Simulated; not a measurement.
A set of 12 reactions (ligand exchange), with CCSD(T)/CBS values in kJ/mol:

```tsv
reaction	ΔE
`CC[SiH](F)I` + HBr → `CC[SiH](F)Br` + HI	-9.4
`[SiH3][SiH2][S][GeH3]` + H₂S → `[SH][GeH3]` + `[SiH3][SiH2]S`	10.9
`[NH2][Mg][Cl]` + HBr → `[Cl][Mg][Br]` + NH₃	-149.0
`[CH3][AlH][SiH](C)S` + `N[SiH3]` → `C[SiH](S)N[SiH3]` + `[CH3][AlH2]`	-72.1
`C[SiH](N)Cl` + H–F → `C[SiH](F)Cl` + NH₃	-80.4
`F[BH][AlH2]` + `C[SiH](N)Cl` → `C[SiH](Cl)[NH][AlH2]` + `BF`	-152.5
`[OH][Sn][Br]` + CH₃OH → `C[O][Sn][Br]` + H₂O	-16.2
`NC[SiH2]P` + `CCO` → `CCO[SiH2]P` + CH₃NH₂	-102.5
`C[S][Sn][NH2]` + HCl → `[NH2][Sn][Cl]` + CH₃SH	-45.5
`C[Si]N(C)C` + H–F → `CN(C)[Si]F` + CH₄	-185.0
`CC[O][AlH2]` + `C/C=C/S` → `C/C=C\[S][AlH2]` + `CCO`	22.0
`CC(F)(F)[SiH2]F` + `C[NH][GeH3]` → `C[N]([GeH3])[SiH2]F` + `CC(F)F`	-119.2
```

Program: an electronic-structure code. Geometries: PBE0-D4/def2-TZVP. ΔE: electronic, gas phase. CCSD(T)/CBS adds triple-zeta CCSD(T) − MP2 to the extrapolated MP2 energy (def2 sets, frozen cores). This one scheme is used for every species. Double bonds are as drawn, so ΔE can hold a change between cis and trans. DFT in def2-TZVPP. B3LYP here is the variant with VWN-RPA as its local correlation; programs differ in this. def2 core potentials past Kr. For Br, Ge, I, Mg, Sn outer-core shells are correlated without core-valence functions, which leaves a few kJ/mol of doubt a bond. Scalar relativity is left out up to krypton. One conformer a species, not always the lowest.

Task: Give the mean, mean absolute and largest difference (level minus CCSD(T)/CBS, kJ/mol) for: PBE-D4, PBE0-D4, B3LYP-D4, ωB97X-V, ωB97M-V, B2PLYP, r2SCAN, B3LYP, MP2/def2-TZVPP, SCS-MP2/def2-TZVPP, CCSD(T)/def2-TZVPP, HF/def2-QZVPP, SCS-MP2/def2-QZVPP, CCSD/CBS(def2). (Best estimate.)

Result: The calculation gave: 
| level | mean | mean absolute | largest |
| --- | --- | --- | --- |
| PBE-D4 | 5.7 | 7.3 | 18.9 |
| PBE0-D4 | 2.7 | 5.5 | 12.9 |
| B3LYP-D4 | 0.0 | 3.9 | 14.0 |
| ωB97X-V | -0.8 | 4.2 | -9.7 |
| ωB97M-V | -1.8 | 3.6 | -10.0 |
| B2PLYP | -1.7 | 5.6 | 15.1 |
| r2SCAN | -1.2 | 4.9 | -11.4 |
| B3LYP | -0.4 | 9.9 | 22.8 |
| MP2/def2-TZVPP | -2.1 | 3.5 | -12.7 |
| SCS-MP2/def2-TZVPP | -2.6 | 5.0 | -9.5 |
| CCSD(T)/def2-TZVPP | 0.0 | 1.9 | -4.0 |
| HF/def2-QZVPP | -9.1 | 16.3 | 31.2 |
| SCS-MP2/def2-QZVPP | -2.7 | 4.4 | -8.9 |
| CCSD/CBS(def2) | -0.9 | 2.3 | 5.8 |

The largest T1 diagnostic in the set is 0.016, for `[NH2][Sn][Cl]` (customary mark 0.02).

CCSD(T)/CBS is a level of theory with its own doubt, and the functionals carry their triple-zeta basis error, so these figures describe this set and don't rank the functionals.

Wall-clock times of runs on species here (2 to 14 atoms): PBE-D4/def2-TZVPP single point (43 runs), 0.2 to 7 s each on 2 to 4 threads, plus one NVIDIA H100 GPU for 2 of the runs; B97M-V/def2-TZVPP single point (33 runs), 0.45 to 25 s each on 2 to 4 threads, plus one NVIDIA H100 GPU for one of the runs; CCSD(T)/def2-TZVPP single point (43 runs), 0.25 s to 13 min each on 2 to 4 threads, plus one NVIDIA H100 GPU for 5 of the runs; PBE0-D4/def2-TZVP vibrational analysis (33 runs), 0.8 s to 3.3 min each on 2 to 4 threads, plus one NVIDIA H100 GPU for 2 of the runs. They ran on various AMD EPYC, Arm Neoverse and Intel Xeon processors (where recorded). Some hosts and some GPUs were shared with other jobs. The program was a development build.
